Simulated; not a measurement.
Input (B3LYP-D3(BJ)/def2-TZVP) for triplet BH, an excited state (the ground state of BH is a singlet):

Input:
```yaml
crystal:
  periodic: [false, false, false]
  atoms:
    - {symbol: B, position_ang: [-0.00000000, -0.00000000, -0.19866434]}
    - {symbol: H, position_ang: [0.00000000, 0.00000000, 0.99332168]}
basis:
  gaussian:
    orbitals: def2-TZVP
hamiltonian:
  xc: b3lyp
  dispersion: d3bj
magnetization: {spin_polarized: true, initial_magnetization: 2}
phonons: {temperatures: {t_min: 298.15, t_max: 298.15, t_step: 100}}
```

Output:

```
WARN dft: RAYON_NUM_THREADS=1 ignored (pool sized by the plan → 1); use --threads N
Functional definition: B3LYP
integrals: 0.00 GiB planned
213 factors; their error is unknown
mean field: 0.07 GiB planned
mean field evaluation 1: about -686.9269 eV, gradient 6.9e0 eV
mean field evaluation 2: about -687.2561 eV, gradient 2.4e0 eV
mean field evaluation 4: about -687.3086 eV, gradient 1.0e-1 eV
mean field evaluation 8: about -687.3064 eV, gradient 7.1e-3 eV
mean field -687.30644834 eV, -25.2580461033 hartree, gradient 2.1e-5 eV, S^2 2.001386; 0 other end points of the search recorded, 0 dependent functions left out
the calculation of the forces begins
reference -687.30662494 eV, -25.2580525936 hartree; 4, 2 occupied and 33, 35 virtual orbitals, 213 factors
these checks for a lower state are left out or cut short: stability, starts, cluster_reference, orbital_swaps, neighbouring_geometries, increment
integrals: 0.00 GiB planned
213 factors; their error is unknown
mean field: 0.07 GiB planned
mean field evaluation 16: about -687.3064 eV, gradient 2.4e-2 eV
mean field -687.30644833 eV, -25.2580461033 hartree, gradient 2.9e-7 eV, S^2 2.001386; 0 other end points of the search recorded, 0 dependent functions left out
the calculation of the forces begins
reference -687.30662494 eV, -25.2580525935 hartree; 4, 2 occupied and 33, 35 virtual orbitals, 213 factors
these checks for a lower state are left out or cut short: stability, starts, cluster_reference, orbital_swaps, neighbouring_geometries, increment
integrals: 0.00 GiB planned
213 factors; their error is unknown
mean field: 0.07 GiB planned
mean field -687.30644833 eV, -25.2580461033 hartree, gradient 2.9e-7 eV, S^2 2.001386; 0 other end points of the search recorded, 0 dependent functions left out
the calculation of the forces begins
reference -687.30662494 eV, -25.2580525935 hartree; 4, 2 occupied and 33, 35 virtual orbitals, 213 factors
these checks for a lower state are left out or cut short: stability, starts, cluster_reference, orbital_swaps, neighbouring_geometries, increment
integrals: 0.00 GiB planned
213 factors; their error is unknown
mean field: 0.07 GiB planned
mean field evaluation 32: about -687.3064 eV, gradient 2.6e-4 eV
mean field -687.30644833 eV, -25.2580461033 hartree, gradient 5.5e-7 eV, S^2 2.001386; 0 other end points of the search recorded, 0 dependent functions left out
the calculation of the forces begins
reference -687.30662494 eV, -25.2580525935 hartree; 4, 2 occupied and 33, 35 virtual orbitals, 213 factors
these checks for a lower state are left out or cut short: stability, starts, cluster_reference, orbital_swaps, neighbouring_geometries, increment
integrals: 0.00 GiB planned
213 factors; their error is unknown
mean field: 0.07 GiB planned
mean field -687.30644833 eV, -25.2580461033 hartree, gradient 5.5e-7 eV, S^2 2.001386; 0 other end points of the search recorded, 0 dependent functions left out
the calculation of the forces begins
reference -687.30662494 eV, -25.2580525935 hartree; 4, 2 occupied and 33, 35 virtual orbitals, 213 factors
these checks for a lower state are left out or cut short: stability, starts, cluster_reference, orbital_swaps, neighbouring_geometries, increment
integrals: 0.00 GiB planned
213 factors; their error is unknown
mean field: 0.07 GiB planned
mean field -687.30637719 eV, -25.2580434889 hartree, gradient 2.9e-6 eV, S^2 2.001379; 0 other end points of the search recorded, 0 dependent functions left out
the calculation of the forces begins
reference -687.30655378 eV, -25.2580499782 hartree; 4, 2 occupied and 33, 35 virtual orbitals, 213 factors
these checks for a lower state are left out or cut short: stability, starts, cluster_reference, orbital_swaps, neighbouring_geometries, increment
integrals: 0.00 GiB planned
213 factors; their error is unknown
mean field: 0.07 GiB planned
mean field -687.30637414 eV, -25.2580433766 hartree, gradient 2.3e-6 eV, S^2 2.001392; 0 other end points of the search recorded, 0 dependent functions left out
the calculation of the forces begins
reference -687.30655077 eV, -25.2580498677 hartree; 4, 2 occupied and 33, 35 virtual orbitals, 213 factors
these checks for a lower state are left out or cut short: stability, starts, cluster_reference, orbital_swaps, neighbouring_geometries, increment
integrals: 0.00 GiB planned
213 factors; their error is unknown
mean field: 0.07 GiB planned
mean field -687.30644833 eV, -25.2580461033 hartree, gradient 2.9e-7 eV, S^2 2.001386; 0 other end points of the search recorded, 0 dependent functions left out
the calculation of the forces begins
reference -687.30662494 eV, -25.2580525935 hartree; 4, 2 occupied and 33, 35 virtual orbitals, 213 factors
these checks for a lower state are left out or cut short: stability, starts, cluster_reference, orbital_swaps, neighbouring_geometries, increment
integrals: 0.00 GiB planned
213 factors; their error is unknown
mean field: 0.07 GiB planned
mean field evaluation 64: about -687.3088 eV, gradient 6.7e-2 eV
mean field -687.30644833 eV, -25.2580461033 hartree, gradient 2.9e-7 eV, S^2 2.001386; 0 other end points of the search recorded, 0 dependent functions left out
the calculation of the forces begins
reference -687.30662494 eV, -25.2580525935 hartree; 4, 2 occupied and 33, 35 virtual orbitals, 213 factors
these checks for a lower state are left out or cut short: stability, starts, cluster_reference, orbital_swaps, neighbouring_geometries, increment
integrals: 0.00 GiB planned
213 factors; their error is unknown
mean field: 0.07 GiB planned
mean field -687.30644833 eV, -25.2580461033 hartree, gradient 5.5e-7 eV, S^2 2.001386; 0 other end points of the search recorded, 0 dependent functions left out
the calculation of the forces begins
reference -687.30662494 eV, -25.2580525935 hartree; 4, 2 occupied and 33, 35 virtual orbitals, 213 factors
these checks for a lower state are left out or cut short: stability, starts, cluster_reference, orbital_swaps, neighbouring_geometries, increment
integrals: 0.00 GiB planned
213 factors; their error is unknown
mean field: 0.07 GiB planned
mean field -687.30644833 eV, -25.2580461033 hartree, gradient 5.5e-7 eV, S^2 2.001386; 0 other end points of the search recorded, 0 dependent functions left out
the calculation of the forces begins
reference -687.30662494 eV, -25.2580525935 hartree; 4, 2 occupied and 33, 35 virtual orbitals, 213 factors
these checks for a lower state are left out or cut short: stability, starts, cluster_reference, orbital_swaps, neighbouring_geometries, increment
integrals: 0.00 GiB planned
213 factors; their error is unknown
mean field: 0.07 GiB planned
mean field -687.30637414 eV, -25.2580433766 hartree, gradient 2.3e-6 eV, S^2 2.001392; 0 other end points of the search recorded, 0 dependent functions left out
the calculation of the forces begins
reference -687.30655077 eV, -25.2580498677 hartree; 4, 2 occupied and 33, 35 virtual orbitals, 213 factors
these checks for a lower state are left out or cut short: stability, starts, cluster_reference, orbital_swaps, neighbouring_geometries, increment
integrals: 0.00 GiB planned
213 factors; their error is unknown
mean field: 0.07 GiB planned
mean field evaluation 96: about -687.3064 eV, gradient 2.9e-6 eV
mean field -687.30637719 eV, -25.2580434889 hartree, gradient 2.9e-6 eV, S^2 2.001379; 0 other end points of the search recorded, 0 dependent functions left out
the calculation of the forces begins
reference -687.30655378 eV, -25.2580499782 hartree; 4, 2 occupied and 33, 35 virtual orbitals, 213 factors
Total energy: -687.32047706 eV, -25.2585616493 hartree
Atom 0 at    -0.000000    -0.000000    -0.198664 Å, force     0.000000     0.000000    -0.000169 eV/Å
Atom 1 at     0.000000     0.000000     0.993322 Å, force    -0.000000    -0.000000     0.000169 eV/Å
Dipole moment:    -0.000000    -0.000000     0.045821 e Å
Vibrations: 2618.91 cm⁻¹, zero-point energy 0.162351 eV
```
